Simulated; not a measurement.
Conformers of C$_{7}$H$_{12}$O$_{2}$ (`C=CC(=O)OCCCC`), each relaxed with PBE0-D4/def2-TZVP. CBS adds the triple-zeta coupled-cluster correction to the MP2 limit.

Not all of them had a frequency check.

Conformer A:

Z-matrix (Å, degrees):
```
C
O 1 1.433
C 1 1.514 2 110.3
H 1 1.090 2 108.9 3 123.6
H 1 1.092 2 105.6 3 -119.4
C 2 1.340 1 117.9 3 -109.5
C 3 1.523 1 114.9 2 66.2
H 3 1.097 1 107.2 2 -171.8
H 3 1.095 1 108.4 2 -57.1
C 6 1.479 2 110.2 1 178.9
O 6 1.204 2 124.7 1 -1.2
C 7 1.520 3 114.0 1 65.5
H 7 1.095 3 109.3 1 -57.8
H 7 1.095 3 108.1 1 -172.4
C 10 1.325 6 120.6 2 -179.8
H 10 1.084 6 116.9 2 0.1
H 12 1.092 7 111.6 3 -64.2
H 12 1.092 7 110.9 3 176.2
H 12 1.094 7 111.0 3 56.7
H 15 1.083 10 121.6 6 180.0
H 15 1.085 10 120.1 6 -0.0
```

Conformer B:

```xyz
21

C    -0.397   -2.741    3.367
C    -1.038   -2.142    2.373
C    -0.505   -0.898    1.776
O     0.505   -0.338    2.117
O    -1.308   -0.469    0.793
C    -0.901    0.725    0.117
C     0.078    0.430   -0.997
C     0.464    1.690   -1.756
C     1.443    1.415   -2.884
H     0.526   -2.321    3.750
H    -0.773   -3.653    3.816
H    -1.963   -2.528    1.961
H    -1.825    1.152   -0.276
H    -0.466    1.414    0.843
H     0.972   -0.034   -0.570
H    -0.369   -0.298   -1.683
H    -0.438    2.165   -2.160
H     0.902    2.412   -1.058
H     1.709    2.331   -3.415
H     1.019    0.718   -3.613
H     2.366    0.970   -2.503
```

Conformer C:

```xyz
21

C    -1.077   -3.035   -2.386
C    -1.079   -1.781   -1.956
C    -0.947   -1.479   -0.514
O    -0.840   -2.297    0.362
O    -0.969   -0.155   -0.310
C    -0.830    0.284    1.048
C     0.622    0.362    1.470
C     1.495    1.243    0.586
C     1.068    2.701    0.547
H    -1.173   -3.275   -3.438
H    -0.979   -3.851   -1.679
H    -1.174   -0.936   -2.629
H    -1.309    1.263    1.068
H    -1.381   -0.398    1.698
H     0.636    0.740    2.500
H     1.028   -0.653    1.505
H     2.525    1.176    0.948
H     1.504    0.837   -0.430
H     1.026    3.129    1.554
H     0.082    2.825    0.093
H     1.770    3.301   -0.037
```

Q: Which is lowest in electronic energy at CCSD(T)/CBS (frozen core, def2 sets), and by how much? (Estimate.)

A: the program gave: B; A lies 1.3 kJ/mol higher, C lies 1.7 kJ/mol higher. Gaps under about 2 kJ/mol don't settle the order.

Q: Give the energies relative to B (kJ/mol) with PBE0-D4/def2-TZVPP, ωB97M-V/def2-TZVPP, B2PLYP/def2-TZVPP, PBE0/def2-TZVPP, HF/def2-TZVPP, MP2/def2-TZVPP, CCSD/CBS(def2). (Estimate.)

A: The calculation gave: 
| level | A | C |
| --- | --- | --- |
| PBE0-D4/def2-TZVPP | 0.4 | 1.4 |
| ωB97M-V/def2-TZVPP | 0.3 | 0.9 |
| B2PLYP/def2-TZVPP | 3.1 | 2.9 |
| PBE0/def2-TZVPP | 3.7 | 3.5 |
| HF/def2-TZVPP | 7.9 | 5.6 |
| MP2/def2-TZVPP | 0.2 | 0.6 |
| CCSD/CBS(def2) | 2.5 | 2.3 |

Wall-clock times of runs on species here (21 atoms): PBE0-D4/def2-TZVPP single point (3 runs), 2.1 to 4.8 s each on one NVIDIA H100 GPU, with 4 to 5 threads; wB97M-V/def2-TZVPP single point (3 runs), 3.7 to 5.5 s each on one NVIDIA H100 GPU, with 4 to 5 threads; B97M-V/def2-TZVPP single point, 7 s on one NVIDIA H100 GPU, with 5 threads; PBE0-D4/def2-TZVP relaxation (3 runs), 16 to 37 s each on one NVIDIA H100 GPU, with 4 to 5 threads; CCSD(T)/def2-TZVPP single point (3 runs), 26 to 40 s each on one NVIDIA H100 GPU, with 4 to 5 threads. The processor was AMD EPYC 7R13. The hosts and some GPUs were shared with other jobs. The program was a development build.
